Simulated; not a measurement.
Reaction (formal exchange of groups at a C–Si bond): `CC[SiH](N)F` + `[SiH3][SnH3]` → `CC[SiH2][SnH3]` + `N[SiH2]F`

Computed with an electronic-structure code on PBE0-D4/def2-TZVP structures; ΔE is electronic, products minus reactants. CCSD(T)/CBS adds triple-zeta CCSD(T) − MP2 to the extrapolated MP2 energy (def2 sets, frozen cores). Functionals use def2-TZVPP. B3LYP here is the variant with VWN-RPA as its local correlation; programs differ in this. Elements past krypton have def2 core potentials. For Sn outer-core shells are correlated without core-valence functions, which leaves a few kJ/mol of doubt a bond. One conformer a species, not always the lowest.

Q: Is it downhill or uphill in electronic energy at CCSD(T)/CBS, and by how much? (Best estimate.)

A: The calculation gave: Uphill: ΔE = +7.1 kJ/mol.

Q: What do these levels give: r2SCAN-D4, PBE0-D4, B3LYP-D4, ωB97X-V, ωB97M-V, r2SCAN, PBE0, B3LYP, MP2/def2-TZVPP, CCSD(T)/def2-TZVPP, MP2/def2-QZVPP, CCSD/CBS(def2)? (Best estimate.)

A: Computed: r2SCAN-D4 11.7, PBE0-D4 10.1, B3LYP-D4 9.5, ωB97X-V 11.1, ωB97M-V 10.9, r2SCAN 12.1, PBE0 11.5, B3LYP 11.7, MP2/def2-TZVPP 5.5, CCSD(T)/def2-TZVPP 8.8, MP2/def2-QZVPP 4.4, CCSD/CBS(def2) 8.0 kJ/mol.

Largest T1 diagnostic among the species: 0.013.

In def2-TZVPP, CCSD(T) changes the Hartree–Fock value by −3.9 kJ/mol (the triples alone add −0.9 kJ/mol) and MP2 changes it by −7.2 kJ/mol.

Wall-clock times of runs on species here (7 to 14 atoms): PBE0-D4/def2-TZVPP single point (4 runs), 1.6 to 4 s each on 2 to 4 threads, plus one NVIDIA H100 GPU for one of the runs; PBE0-D4/def2-TZVP vibrational analysis (3 runs), 43 s to 3.1 min each on 2 to 4 threads. They ran on AMD EPYC 7R13 or Arm Neoverse V2 (where recorded). Some hosts and some GPUs were shared with other jobs. The program was a development build.
